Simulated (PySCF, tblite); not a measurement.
Isomers of C4H4F4O2. All values are computed: GFN2-xTB (tblite) harmonic vibrations without scaling, gas phase. The method is semi-empirical: single wavenumbers can be off by several per cent or more. One conformer each.

Electronic energies: PBE0/pcSseg-1 single points on the GFN2-xTB geometries (PySCF, gas phase).

```json
{"SMILES": "FC(F)[C@@H]1O[C@H](F)O[C@@H]1F", "electronic energy, lowest = 0 (kcal/mol)": "6.4"}
{"SMILES": "F[C@@H]1OC[C@H](C(F)(F)F)O1", "electronic energy, lowest = 0 (kcal/mol)": "0.0"}
{"SMILES": "FC(F)(F)[C@@]1(F)COCO1", "electronic energy, lowest = 0 (kcal/mol)": "8.9"}
{"SMILES": "CO/C(=C\\F)OC(F)(F)F", "electronic energy, lowest = 0 (kcal/mol)": "35.4"}
{"SMILES": "FC(F)O[C@@H]1O[C@@H]1C(F)F", "electronic energy, lowest = 0 (kcal/mol)": "31.5"}
{"SMILES": "FC(F)[C@@H]1O[C@@H](F)O[C@H]1F", "electronic energy, lowest = 0 (kcal/mol)": "5.3"}
```

How do GFN2-xTB zero-point energies change the relative energies?

```csv
SMILES,ZPE (kcal/mol),of it from modes above 1550 cm⁻¹,electronic (kcal/mol),"with ZPE, lowest = 0 (kcal/mol)",lowest mode (cm⁻¹),rings
F[C@@H]1OC[C@H](C(F)(F)F)O1,53.7,17.0,0.0,0.0,39,1
FC(F)[C@@H]1O[C@@H](F)O[C@H]1F,53.8,16.9,5.3,5.3,43,1
FC(F)[C@@H]1O[C@H](F)O[C@@H]1F,53.9,16.9,6.4,6.6,55,1
FC(F)(F)[C@@]1(F)COCO1,53.2,16.8,8.9,8.4,46,1
FC(F)O[C@@H]1O[C@@H]1C(F)F,52.8,16.9,31.5,30.6,32,1
CO/C(=C\F)OC(F)(F)F,51.7,19.9,35.4,33.4,8,0
```

The zero-point energies span 2.2 kcal/mol, from `CO/C(=C\F)OC(F)(F)F` to `FC(F)[C@@H]1O[C@H](F)O[C@@H]1F`. The order is unchanged.

And how do the electronic energies of GFN2-xTB itself compare?

`F[C@@H]1OC[C@H](C(F)(F)F)O1` 0.0; `FC(F)[C@@H]1O[C@@H](F)O[C@H]1F` 0.3; `FC(F)[C@@H]1O[C@H](F)O[C@@H]1F` 1.2; `FC(F)(F)[C@@]1(F)COCO1` 9.9; `FC(F)O[C@@H]1O[C@@H]1C(F)F` 26.8; `CO/C(=C\F)OC(F)(F)F` 20.9 kcal/mol, lowest = 0. Against the energies above, taken from the same isomer `F[C@@H]1OC[C@H](C(F)(F)F)O1`, the largest difference is 14.5 kcal/mol.

What do entropy and thermal enthalpy add at 298.15 K and 1 bar (rigid rotor, harmonic oscillator, one conformer each)?

```
                        SMILES  point group  symmetry number  S (cal/(mol K))  H − H(0) (kcal/mol)  ZPE + H − H(0) − TS (kcal/mol)
   F[C@@H]1OC[C@H](C(F)(F)F)O1           C1                1             94.2                 6.07                            31.7
FC(F)[C@@H]1O[C@@H](F)O[C@H]1F           C1                1             94.9                 6.08                            31.6
FC(F)[C@@H]1O[C@H](F)O[C@@H]1F           C1                1             93.6                 6.01                            32.0
        FC(F)(F)[C@@]1(F)COCO1           C1                1             94.3                 6.20                            31.3
    FC(F)O[C@@H]1O[C@@H]1C(F)F           C1                1            101.6                 6.62                            29.1
```

Not tabulated: `CO/C(=C\F)OC(F)(F)F` (lowest mode only 8 cm⁻¹).

Wall times with 14 atoms in the input: PBE0/pcSseg-1 NMR shielding in PySCF (6 runs), 35 to 59 s each. They ran on one thread of Arm Neoverse N1 or Arm Neoverse V1. Each time covers all that its run computed. The hosts were shared with other jobs.
